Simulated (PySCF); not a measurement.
These 4 structures share the formula C5H6N2. Method used: PBE0-D3(BJ)/def2-SVP geometry optimisation, gas phase in PySCF 2.14.0. Energies are electronic, without zero-point or thermal terms, for one conformer each. No frequencies were run at this level. Point groups hold within 0.08 Å.

Problem. Order them by energy at this level, lowest first, and give relative energies in kJ/mol.
A. 2-methylpyrimidine (`Cc1ncccn1`)
B. `[CH2:1]=[CH:2][n:3]1[cH:4][cH:5][n:6][cH:7]1` with C1–C2–N3–C4 0°
C. `c1ncccc1N`
D. `c1cc(N)ncc1`

Solution. D (0.0), C (29.0), A (32.4), B (110.9).

As drawn, the lowest has an N–H bond, which the highest lacks; the highest has a C=C bond outside aromatic rings, which the lowest lacks. Neighbours about 10 kJ/mol apart or less (Nc1cccnc1 and Cc1ncccn1) can change places with a better method, another conformer or zero-point energy.

```tsv
SMILES	E (Eh)	E rel (kJ/mol)	dipole (D)	point group	A, B, C (MHz)
Nc1ccccn1	-303.09220	0.0	2.01	near Cs	5805, 2742, 1864
Nc1cccnc1	-303.08114	29.0	3.46	near Cs	5811, 2675, 1834
Cc1ncccn1	-303.07986	32.4	1.59	Cs	5917, 2762, 1905
C=Cn1ccnc1	-303.04995	110.9	3.11	Cs	8332, 2102, 1679
```

Timing: 4 timed runs behind this (PBE0-D3(BJ)/def2-SVP geometry optimisation; inputs of 13 atoms) needed 13 to 45 s of wall time each, on one thread (processor not recorded).
